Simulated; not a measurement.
Ionisation ladder of radium, from Ra XLV to Ra LXVI. Each ion is in the ground configuration listed by NIST, and IE = E(next ion) - E(this ion). All-electron calculation, Dirac Kohn-Sham, relativistic LDA (MacDonald-Vosko exchange, VWN5 correlation), spin-unpolarised, spherical densities, finite nucleus; open shells fill j = l - 1/2 first; Fermi nuclear charge, rms radius 5.7211 fm. Program: a radial shooting solver on a logarithmic mesh with Libxc functionals.

species,configuration,E (hartree),"IE, Delta-SCF (eV)","IE, NIST (eV)",kind,error (eV)
Ra XLV,[Kr] 4d8,-23720.5310,2340.7,2338,theory,+2.7
Ra XLVI,[Kr] 4d7,-23634.5113,2408.5,2409,theory,-0.5
Ra XLVII,[Kr] 4d6,-23546.0007,2476.8,2477,theory,-0.2
Ra XLVIII,[Kr] 4d5,-23454.9783,2545.8,2544,theory,+1.8
Ra XLIX,[Kr] 4d4,-23361.4232,2663.6,2662,theory,+1.6
Ra L,[Kr] 4d3,-23263.5373,2735.1,2731,theory,+4.1
Ra LI,[Kr] 4d2,-23163.0259,2807.1,2806,theory,+1.1
Ra LII,[Kr] 4d1,-23059.8685,2879.6,2876,theory,+3.6
Ra LIII,[Kr],-22954.0452,3156.6,3155,theory,+1.6
Ra LIV,[Ar] 3d10 4s2 4p5,-22838.0428,3226.7,3224,theory,+2.7
Ra LV,[Ar] 3d10 4s2 4p4,-22719.4620,3297.1,3298,theory,-0.9
Ra LVI,[Ar] 3d10 4s2 4p3,-22598.2943,3367.7,3368,theory,-0.3
Ra LVII,[Ar] 3d10 4s2 4p2,-22474.5340,3690.7,3682,theory,+8.7
Ra LVIII,[Ar] 3d10 4s2 4p1,-22338.9037,3767.0,3762,theory,+5.0
Ra LIX,[Ar] 3d10 4s2,-22200.4690,3971.1,3959,theory,+12.1
Ra LX,[Ar] 3d10 4s1,-22054.5325,4043.9,4040,semi-emp.,+3.9
Ra LXI,[Ar] 3d10,-21905.9201,6558.7,6565,theory,-6.3
Ra LXII,[Ar] 3d9,-21664.8942,6720.3,6718,theory,+2.3
Ra LXIII,[Ar] 3d8,-21417.9269,6883.5,6881,theory,+2.5
Ra LXIV,[Ar] 3d7,-21164.9648,7048.0,7056,theory,-8.0
Ra LXV,[Ar] 3d6,-20905.9547,7214.0,7222,theory,-8.0
Ra LXVI,[Ar] 3d5,-20640.8446,7381.4,7380,theory,+1.4

Reference values: NIST Atomic Spectra Database (exp. = measured, semi-emp. = semi-empirical, theory = theoretical value adopted there). The ionisation energy per charge of the ion left behind rises most, in proportion, at Ra LXI ([Ar] 3d10), from 67.399 to 107.52 eV. Spin polarisation and multiplet splitting are left out, so open shells lie too high by an amount that depends on their filling.

Beside tabulated values, note that spin-unpolarised runs miss the spin-polarisation part of the exchange energy of open shells.

Time and hardware: 23 timed runs behind this took 0.09 to 0.14 s of wall time each (median 0.12 s), on one thread (processor not recorded).
